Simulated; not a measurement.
Start from `C[SiH](O)[SbH2]` and change one atom or group to get `C[SiH](O)[SiH2]O`.

PBE0-D4/def2-TZVP geometries, multiplicity 1. Each molecule was computed in one conformer, which needn't be the lowest.

Elements past krypton have def2 core potentials.  Spin–orbit coupling is left out; it splits and shifts lone-pair levels of the heavy atoms by tenths of an eV.

```
                                          property  `C[SiH](O)[SbH2]`
    size of the dipole moment (PBE/def2-TZVPP) / D               1.87
size of the dipole moment (ωB97M-V/def2-TZVPP) / D               1.97
                HOMO energy (PBE0/def2-TZVPP) / eV              -6.91
             HOMO–LUMO gap (B3LYP/def2-TZVPP) / eV               6.25
                 HOMO energy (PBE/def2-TZVPP) / eV              -5.93
               HOMO–LUMO gap (PBE/def2-TZVPP) / eV               4.90
```

Question: Give the same properties after the change, and the shifts. (Estimate.)

Answer: the program gave:
| property | `C[SiH](O)[SiH2]O` | shift |
| --- | --- | --- |
| size of the dipole moment (PBE/def2-TZVPP) / D | 1.70 | -0.17 |
| size of the dipole moment (ωB97M-V/def2-TZVPP) / D | 1.86 | -0.11 |
| HOMO energy (PBE0/def2-TZVPP) / eV | -7.57 | -0.66 |
| HOMO–LUMO gap (B3LYP/def2-TZVPP) / eV | 6.57 | 0.32 |
| HOMO energy (PBE/def2-TZVPP) / eV | -6.34 | -0.41 |
| HOMO–LUMO gap (PBE/def2-TZVPP) / eV | 4.89 | -0.01 |

With PBE0 the HOMO falls by 0.66 eV and the LUMO falls by 0.35 eV, so the gap widens by about 0.31 eV. PBE moves the HOMO by -0.41 eV and ωB97M-V by -0.76 eV. Dipoles are sizes alone; their direction can turn.

B3LYP here is the variant with VWN-RPA as its local correlation; programs differ in this.

Positive LUMOs are unbound, so they and the gaps depend on the basis.

Wall-clock times of runs on species here (11 to 13 atoms): PBE0-D4/def2-TZVPP single point (2 runs), 3.5 to 3.9 s each; wB97M-V/def2-TZVPP single point (2 runs), 14 s each; PBE0-D4/def2-TZVP relaxation (2 runs), 49 to 71 s each. They ran on 4 threads of Arm Neoverse V1 or Arm Neoverse V2. The hosts were shared, and the program was a development build.
